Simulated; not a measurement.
Species: Se19+. Configuration: [Ne] 3s1 3p3 4p1 (not the ground configuration).

All-electron calculation, scalar-relativistic Kohn-Sham, BLYP, spin-polarised, spherical densities, finite nucleus; open shells are filled with parallel spins first; Fermi nuclear charge, rms radius 4.14 fm. Program: a radial shooting solver on a logarithmic mesh with Libxc functionals.

Energy parts (eV):
part                       energy
total                  -60100.484
kinetic                 61458.699
electron-nucleus      -132276.316
Hartree                 12457.277
exchange-correlation    -1740.143

Orbitals (lengths in bohr, moments of r in powers of bohr; r(max) is where P^2 peaks):
orbital,occ.,eigenvalue (eV),r(max),<r^4>
1s up,1,-13306.36,0.02880,0.00001762
1s down,1,-13301.04,0.02880,0.00001761
2s up,1,-2382.403,0.1637,0.003339
2s down,1,-2377.710,0.1638,0.003304
2p up,3,-2195.379,0.1309,0.002393
2p down,3,-2189.508,0.1311,0.002371
3s up,1,-851.7709,0.4585,0.1092
3p up,3,-792.2090,0.4449,0.1068
4p up,1,-400.6591,0.9531,1.477

The highest occupied level is 4p up at -400.66 eV. Spin moment in Bohr magnetons: 5. The density falls to 0.001 e/bohr^3 at r = 1.81 bohr. The electron density at the nucleus is 4.016e+04 e/bohr^3 (large components only). The spin density at the nucleus is 416.5 e/bohr^3 (1s -4.6, 2s -0.2, 3s 421.3).

Time and hardware: the calculation behind this took 0.16 s (wall time) on one thread (processor not recorded).
